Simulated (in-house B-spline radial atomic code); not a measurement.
Configurations of the californium ion Cf⁷⁺, with energies counted from [Rn] (5f5/2)5. All numbers are computed (Dirac-Hartree-Fock, average of each configuration as written; Fermi nucleus of rms radius 5.84348 fm) with a radial B-spline atomic code at the basis-set limit, not measured. Energies include first-order Breit, QED and recoil terms.

Occupations are held fixed; configurations that lie above the ionisation limit could autoionise.

```
                                     configuration  E - E(ref) (eV)  highest orbital  its <r> (bohr)
                            [Rn] (5f5/2)4 (5f7/2)1           3.6188            5f7/2          0.9923
                                     [Rn] (5f7/2)5           10.996            5f7/2          0.9876
                   [Rn] (5f5/2)2 (5f7/2)2 (6g9/2)1           93.422            6g9/2            4.83
[Xe] 4f14 5d10 (5f5/2)5 6s2 (6p1/2)2 (6p3/2)3 10s1           93.634           10s1/2           8.182
                       [Rn] (5f5/2)2 (5f7/2)2 10s1           99.135           10s1/2            8.15
                  [Rn] (5f5/2)1 (5f7/2)3 (10d5/2)1           105.65           10d5/2           10.22
```

Order these further configurations by energy, lowest first.
A. [Rn] (5f5/2)3 (5f7/2)1 9s1
B. [Xe] 4f14 5d10 (5f5/2)6 6s2 (6p1/2)1 (6p3/2)4
C. [Rn] (5f5/2)3 (5f7/2)2
D. [Xe] (4f5/2)5 (4f7/2)8 5d10 (5f7/2)5 6s2 6p6 (9d3/2)1
E. [Xe] 4f14 5d10 (5f5/2)4 (5f7/2)1 (5g7/2)1 6s2 (6p1/2)1 (6p3/2)4

C (6.529 eV), B (23.189 eV), A (88.545 eV), E (100.54 eV), D (649.53 eV).

How far above the reference does [Rn] (5f5/2)1 (5f7/2)4 lie?

10.219 eV; its least bound orbital is 5f7/2 with <r> = 0.9886 bohr.

How far above the reference does [Xe] 4f14 (5d3/2)4 (5d5/2)5 (5f5/2)3 (5f7/2)2 (5g7/2)1 6s2 6p6 lie?

211.08 eV; its least bound orbital is 5g7/2 with <r> = 2.968 bohr.

Timing: 14 timed runs behind this took 2.2 to 3 s of wall time each (median 2.6 s), on one thread (processor not recorded).
